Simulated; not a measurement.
`[SiH3][O][Sn][Br]` + `CSC[SiH3]` → `C[S][Sn][Br]` + `[SiH3]CO[SiH3]`  (redistribution)

Isolated molecules relaxed with PBE0-D4/def2-TZVP; ΔE leaves out vibrations. CBS: MP2 limit from def2 TZ/QZ plus the TZ coupled-cluster correction, frozen cores. Functionals use def2-TZVPP. B3LYP here is the variant with VWN-RPA as its local correlation; programs differ in this. def2 core potentials past Kr. For Br, Sn outer-core shells are correlated without core-valence functions, which leaves a few kJ/mol of doubt a bond. Scalar relativity is left out up to krypton. One conformer a species, not always the lowest.

```csv
level,ΔE (kJ/mol),difference from CCSD(T)/CBS
LDA (SPW92),34.4,-21.7
revPBE-D4,42.3,-13.8
PBE0-D4,43.0,-13.1
r2SCANh-D4,47.9,-8.2
r2SCAN0-D4,48.1,-8.0
ωB97X-V,55.3,-0.8
B2PLYP,50.2,-5.9
PBE,39.6,-16.5
revPBE,40.8,-15.3
r2SCAN,47.7,-8.4
B3LYP,42.7,-13.4
r2SCAN0,48.0,-8.1
LC-ωPBE,58.3,2.2
SCS-MP2/def2-TZVPP,59.6,3.5
HF/def2-QZVPP,53.4,-2.7
MP2/CBS(def2),62.3,6.2
CCSD(T)/CBS,56.1,0
```

**Question.** What do rigid-rotor, harmonic-oscillator terms from PBE0-D4/def2-TZVP frequencies (298.15 K, 1 bar) make of the CCSD(T)/CBS value? (Estimate.)

**Answer.** The calculation gave: ΔZPE = +2.3 kJ/mol, ΔH = +58.7 kJ/mol, ΔS = 1 J/(mol·K), ΔG = +58.4 kJ/mol. Modes under 50 cm⁻¹ make the entropy rough.

Largest T1 diagnostic among the species: 0.014.

At CCSD(T), def2-SVP lies −16.8 kJ/mol from the extrapolated value and def2-TZVPP −2.8 kJ/mol. Leaving LDA and LC-ωPBE aside and taking each functional with its dispersion term where it has one, the values, not all of them listed here, spread over 15.1 kJ/mol, from PBE-D4 to ωB97X-V. LDA lies −5.2 kJ/mol from PBE without D4.

CCSD(T)/CBS has its own doubt, a few kJ/mol and more with outer-core shells, so smaller differences from it don't rank the levels.

Wall-clock times of runs on species here (7 to 12 atoms): revPBE-D4/def2-TZVPP single point (4 runs), 1.4 to 2.1 s each; LC-wPBE/def2-TZVPP single point (4 runs), 1.9 to 2.8 s each; CCSD(T)/def2-SVP single point (4 runs), 2.9 to 7 s each; wB97X-V/def2-TZVPP single point (4 runs), 5.5 to 9 s each; PBE0-D4/def2-TZVP relaxation (4 runs), 16 s to 1.7 min each; PBE0-D4/def2-TZVP vibrational analysis (4 runs), 95 s to 2.2 min each. They ran on 4 threads of various Arm Neoverse and Intel Xeon processors. The hosts were shared, so the times are rough. The program was a development build.
